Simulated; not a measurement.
Series Mo(CH)X3: BLYP-D4/def2-TZVP single points on relaxed structures, gas phase. Core potentials for Mo, no spin–orbit coupling. Binding counts from free atoms in the multiplicity of their measured ground term, without zero-point energy. Names give formal oxidation states. The structures are stationary points that may keep the symmetry of their start. Remarks come from the PBE and PBE0 runs and from stability tests at other levels; not every state was tested.

```csv
species,atoms,state,geometry,HOMO (eV),LUMO (eV),gap (eV),binding per atom (eV),point group (within 0.1 Å),remarks
Mo(CH)Cl3 (CHCl3Mo),6,singlet,PBE0-D4/def2-SVP,-6.65,-4.06,2.59,3.74,C3v,restricted SCF unstable in HF
Mo(CH)(OH)3 (CH4MoO3),9,singlet,r2SCAN-D4/def2-SVP,-5.95,-1.80,4.14,4.24,C3v,restricted SCF unstable in HF
Mo(CH)(OtBu)3 (C13H28MoO3),45,singlet,PBE-D4/def2-SVP,-5.38,-1.41,3.96,4.24,–,restricted SCF unstable in HF
```

The gap (eV) runs from 2.59 (Mo(CH)Cl3) to 4.14 (Mo(CH)(OH)3).

Run times: 10 of the runs behind this (inputs of 6 to 45 atoms) took 1.8 to 40 s of wall time each (median 11 s), on 2 to 4 threads of AMD EPYC 7R13 or Arm Neoverse V2, plus one NVIDIA H100 GPU for 4 of the runs. The hosts and some GPUs were shared, and the program was a development build.
